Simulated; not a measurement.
Values are calculated unless marked as measured or tabulated.
All-electron atom: Db X in [Rn] 5f10 (the NIST ground configuration). Code: a radial shooting solver on a logarithmic mesh with Libxc functionals. Model: scalar-relativistic Kohn-Sham, BP86, spin-polarised, spherical densities, finite nucleus; open shells are filled with parallel spins first (spin-orbit coupling, left out, can overturn this in heavy ions); Fermi nuclear charge, rms radius 5.96 fm (estimated from 0.836 A^(1/3) + 0.57 fm).

Normalised radial functions P(r) = r R(r), r in bohr:

r            6s up  6p down
0.0007354   0.1019   0.0029
0.001124    0.1271   0.0057
0.001731    0.1534   0.0110
0.002645    0.1743   0.0208
0.004074    0.1791   0.0391
0.006225    0.1498   0.0704
0.009589    0.0644   0.1205
0.01477    -0.0814   0.1846
0.02257    -0.2282   0.2288
0.03477    -0.2303   0.1754
0.05312     0.0440  -0.0447
0.08183     0.3559  -0.2966
0.125       0.0711  -0.1387
0.1926     -0.4906   0.3766
0.2967      0.1045   0.1272
0.4533      0.6720  -0.6023
0.6983     -0.5580   0.0578
1.067      -1.1866   1.0591
1.644      -0.4586   0.7279
2.511      -0.0426   0.1316
3.869      -0.0005   0.0041

6s up: eigenvalue -218.91 eV, 5 radial nodes at r = 0.0118, 0.0505, 0.131, 0.285, 0.597 bohr, <r> = 1.05 bohr, 90 % of the charge inside 1.46 bohr. 6p down: eigenvalue -161.42 eV, 4 radial nodes at r = 0.0497, 0.141, 0.316, 0.685 bohr, <r> = 1.25 bohr, 90 % of the charge inside 1.75 bohr.

The calculation behind this took 0.27 s of wall time on one thread (processor not recorded).
